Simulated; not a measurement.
Reaction (formal exchange of groups at the Si–C bond): `C[SiH](O)O[SiH3]` + SiH₄ → `O[SiH]([SiH3])O[SiH3]` + CH₄

Gas-phase electronic energies from the program, PBE0-D4/def2-TZVP geometries. CBS: MP2 limit from def2 TZ/QZ plus the TZ coupled-cluster correction, frozen cores. This one scheme is used for every species. Functionals use def2-TZVPP. One conformer a species, not always the lowest.

`C[SiH](O)O[SiH3]`:

Z-matrix (Å, degrees):
```
C
Si 1 1.853
H 1 1.093 2 110.5
H 1 1.094 2 111.1 3 -119.4
H 1 1.092 2 110.9 3 120.1
O 2 1.643 1 112.4 3 -177.9
O 2 1.637 1 107.1 3 59.7
H 2 1.481 1 112.9 3 -60.6
H 6 0.958 2 118.3 1 -50.8
Si 7 1.635 2 143.4 1 -176.3
H 10 1.487 7 110.7 2 35.1
H 10 1.486 7 110.1 2 -85.6
H 10 1.484 7 108.3 2 155.1
```

SiH₄:

```xyz
5

Si    0.000    0.000    0.000
H     1.079    0.441   -0.919
H     0.373    0.334    1.397
H    -0.187   -1.468   -0.125
H    -1.265    0.692   -0.353
```

`O[SiH]([SiH3])O[SiH3]`:

Z-matrix (Å, degrees):
```
Si
Si 1 2.352
O 1 1.635 2 109.0
O 1 1.642 2 111.0 3 -122.7
H 1 1.481 2 113.1 3 120.4
H 2 1.489 1 111.3 3 -52.7
H 2 1.491 1 110.0 3 67.2
H 2 1.488 1 110.4 3 -173.4
Si 3 1.634 1 148.3 2 -5.5
H 4 0.958 1 118.4 2 51.6
H 9 1.483 3 109.5 1 118.2
H 9 1.488 3 109.9 1 -1.9
H 9 1.484 3 109.2 1 -121.8
```

CH₄:

```xyz
5

C     0.000    0.000    0.000
H    -1.006   -0.196   -0.369
H     0.506    0.690   -0.674
H     0.558   -0.935    0.048
H    -0.058    0.440    0.995
```

| species | PBE0-D4 energy (Eh) |
| --- | --- |
| `C[SiH](O)O[SiH3]` | -772.15591 |
| SiH₄ | -291.75788 |
| `O[SiH]([SiH3])O[SiH3]` | -1023.43520 |
| CH₄ | -40.47612 |

(1) Work out ΔE.

Largest T1 diagnostic among the species: 0.013.

Results:

(1) ΔE = (-1023.43520) + (-40.47612) − (-772.15591) − (-291.75788) = 0.00247 Eh = +6.5 kJ/mol. CCSD(T)/CBS gives +16.3 kJ/mol.

From r2SCAN to r2SCAN0 (25 % exact exchange), in def2-TZVPP and without D4, ΔE moves by +3.2 kJ/mol. Leaving LDA and LC-ωPBE aside and taking each functional with its dispersion term where it has one, the values, not all of them listed here, spread over 20.4 kJ/mol, from PBE-D4 to ωB97M-V. LDA lies +3.6 kJ/mol from PBE without D4. In def2-TZVPP, CCSD(T) changes the Hartree–Fock value by −10.1 kJ/mol (the triples alone add −2.0 kJ/mol) and MP2 changes it by −5.4 kJ/mol.

Wall-clock times of runs on species here (5 to 13 atoms): PBE-D4/def2-TZVPP single point (4 runs), 0.3 to 7.5 s each on 2 to 4 threads; CCSD(T)/def2-TZVPP single point (4 runs), 0.55 s to 4.8 min each on 2 to 4 threads, plus one NVIDIA H100 GPU for one of the runs; wB97M-V/def2-TZVPP single point (4 runs), 0.9 to 26 s each on 2 to 4 threads; PBE0-D4/def2-TZVP vibrational analysis (4 runs), 1.7 s to 3.4 min each on 2 to 4 threads, plus one NVIDIA H100 GPU for one of the runs. The processor was Arm Neoverse V1 (where recorded). Some hosts and some GPUs were shared with other jobs. The program was a development build.
